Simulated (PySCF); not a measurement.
## Substituent effects on chemical shifts

Parent skeleton `[CH3:1][CH:2]([CH3:3])[S:4](=[O:5])(=[O:6])[O-:7]`; one hydrogen on atom 1 is replaced by X. Hydrogens on one atom are averaged.

Theoretical values (PySCF): GFN2-xTB structure, σ from GIAO-PBE0/pcSseg-1. A single conformation, one averaged value for each set of equivalent atoms, no relativistic terms, no solvent model.

Scale: ¹³C (186.93 ppm), ¹H (31.72 ppm) against TMS; ³³S (503.73 ppm) vs CS2; ¹⁷O (336.08 ppm) vs H2O (reference shieldings calculated alike).

Parent (X = H): C1 19.5, C2 55.0, C3 19.5, S4 324.7, O5 197.6, O6 197.6, O7 197.6, H(C1) 1.18, H(C2) 1.90 ppm. Effects are Δδ = δ(X) − δ(H), positive for deshielding.

Q: Give Δδ (ppm) for X = CHF2, nPr, OC2H5, CH2CN.

A: 
| X | SMILES | C1 | C2 | C3 | S4 | O5 | O6 | O7 | H(C1) | H(C2) |
| --- | --- | --- | --- | --- | --- | --- | --- | --- | --- | --- |
| CHF2 | C[C@H](CC(F)F)S(=O)(=O)[O-] | +22.7 | -0.9 | -0.4 | -2.9 | -7.0 | +10.1 | +25.5 | +0.94 | +0.09 |
| nPr | CCCC[C@H](C)S(=O)(=O)[O-] | +16.3 | +3.6 | -4.5 | -2.2 | +21.2 | +9.9 | +16.8 | +0.66 | +0.18 |
| OC2H5 | CCOC[C@@H](C)S(=O)(=O)[O-] | +53.4 | +8.5 | -0.5 | -2.0 | -1.8 | +18.6 | -0.3 | +2.69 | +0.20 |
| CH2CN | C[C@@H](CCC#N)S(=O)(=O)[O-] | +14.5 | +0.5 | -1.0 | -0.3 | +31.4 | +16.2 | -7.3 | +0.68 | +0.12 |

Q: Which position responds most, and to which substituents?

A: C1: from +14.5 ppm with CH2CN to +53.4 ppm with OC2H5.

Experimental scales use liquid or dissolved standards, which lie at an offset from isolated H2O (liquid H2O: subtract about 36 ppm).

Cost: 5 timed runs behind this (PBE0/pcSseg-1 NMR shielding; inputs of 14 to 23 atoms) took 19 to 88 s of wall time each (median 67 s), on one thread (processor not recorded).
